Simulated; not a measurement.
Compare A (`C=C(Br)CO`) with its isomer B (`O/C=C\CBr`).

Isolated molecules relaxed with PBE0-D4/def2-TZVP; ΔE leaves out vibrations. CBS: MP2 limit from def2 TZ/QZ plus the TZ coupled-cluster correction, frozen cores. Functionals use def2-TZVPP. B3LYP here is the variant with VWN-RPA as its local correlation; programs differ in this. For Br outer-core shells are correlated without core-valence functions, which leaves a few kJ/mol of doubt a bond. Scalar relativity is left out up to krypton. Each species was taken in one conformer, which may not be the lowest.

Q: Which isomer does CCSD(T)/CBS put lower? Give the gap. (Estimate.)

A: Computed: B, by 16.0 kJ/mol.

Q: Give E(B) − E(A) in kJ/mol with r2SCAN-D4, CCSD(T)/def2-TZVPP, B3LYP-D4, HF/def2-TZVPP, B2PLYP, CCSD/def2-TZVPP, PBE-D4. (Best estimate.)

A: The calculation gave: r2SCAN-D4 -23.6, CCSD(T)/def2-TZVPP -14.9, B3LYP-D4 -23.6, HF/def2-TZVPP -24.1, B2PLYP -21.6, CCSD/def2-TZVPP -15.7, PBE-D4 -24.4. None reverses the order clearly.

Largest T1 diagnostic: 0.010.

In def2-TZVPP, CCSD(T) changes the Hartree–Fock value by +9.2 kJ/mol (the triples alone add +0.8 kJ/mol) and MP2 changes it by +10.0 kJ/mol.

Wall times of runs on species here (10 atoms): PBE-D4/def2-TZVPP single point (2 runs), 2.6 s each; CCSD(T)/def2-TZVPP single point (2 runs), 3.9 min each. They ran on 4 threads of Arm Neoverse V1 or Arm Neoverse V2. The hosts were shared, so the times are rough. The program was a development build.
